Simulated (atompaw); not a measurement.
## What the settings do to the PAW (atompaw) potential of sulfur

Base potential:

atompaw 4.2.0.5 input, output lines left out:

```
S 16
GGA-PBESOL scalarrelativistic loggrid 1500 logderivrange -3 5 201
3 3 0 0 0 0
3 1 4
0 0 0
c
c
v
c
v
1
1.45 1.30 1.30 1.35
y
2
n
y
4.3
n
custom rrkj gramschmidtortho sinc
2 0 troulliermartins
1.45
1.45
1.25
1.45
```

All-electron outer shells of the reference configuration (PBEsol, scalar-relativistic, ld1.x):

```json
{"shell": "2s", "level (eV)": "-211.24", "outermost node (bohr)": "0.13", "outermost maximum (bohr)": "0.39"}
{"shell": "2p", "level (eV)": "-156.32", "outermost node (bohr)": "–", "outermost maximum (bohr)": "0.33"}
{"shell": "3s", "level (eV)": "-17.19", "outermost node (bohr)": "0.60", "outermost maximum (bohr)": "1.40"}
{"shell": "3p", "level (eV)": "-6.98", "outermost node (bohr)": "0.58", "outermost maximum (bohr)": "1.61"}
```

Cutoffs, loose and tight: the cutoffs (Ry, on a coarse ladder) from which the occupation-weighted sum of valence levels, in a spherical-Bessel basis at the reference potential, stays within 10 and 1 mRy of its value at 400 Ry. They see the waves, projectors and local potential, not the compensation charge or the core. A dash means not determined.

A true bound ghost makes a file unfit for plane-wave use even where its test errors are small: the radial tests pick states by their node count and pass the ghost by.

```tsv
change	outcome	cutoff, loose	cutoff, tight	bound ghosts
base	generated	21 Ry	60 Ry	p
augmentation sinc compensation charge, radius 0.62 bohr; PAW radius 1.45 bohr; waves and projectors: custom rrkj gramschmidtortho	generated, no UPF (negative core plus compensation charge)	21 Ry	60 Ry	p
wave 3s channel at 2 Ry: rc 1.45 bohr becomes 3s channel at 2 Ry: rc 1.16 bohr	generated	21 Ry	60 Ry	p
local potential troulliermartins scheme with l = 2 at 0 Ry, radius 1.12 bohr	generated	18 Ry	50 Ry	p
functional PBE	generated	25 Ry	60 Ry	p
wave 3s channel at 2 Ry: rc 1.45 bohr becomes 3s channel at -0.97 Ry: rc 1.45 bohr	generated	21 Ry	60 Ry	p
augmentation sinc compensation charge, radius 1.30 bohr; PAW radius 1.45 bohr; waves and projectors: modrrkj vanderbiltortho	failed: atompaw: The overlap operator has at least one negative eigenvalue!	–	–	–
local potential bessel scheme, radius 1.30 bohr	generated	21 Ry	35 Ry	none
all radii scaled by about 0.73 (s 1.06, p 0.92 bohr); local potential troulliermartins scheme with l = 2 at 0 Ry, radius 0.94 bohr; augmentation sinc compensation charge, radius 0.94 bohr; PAW radius 1.06 bohr; waves and projectors: custom rrkj gramschmidtortho; core correction smooth core density matched at 0.98 bohr	failed: atompaw: The overlap operator has at least one negative eigenvalue!	–	–	–
core correction smooth core density matched at 1.36 bohr	generated	21 Ry	60 Ry	p
wave 3s (bound): rc 1.45 bohr becomes 3s (bound): rc 1.20 bohr	generated	45 Ry	60 Ry	s, p
```

Run times: 11 timed runs behind this (2 unconverged or failed) lasted 0.88 to 1.3 s of wall time each (median 1 s), on one thread (processor not recorded).
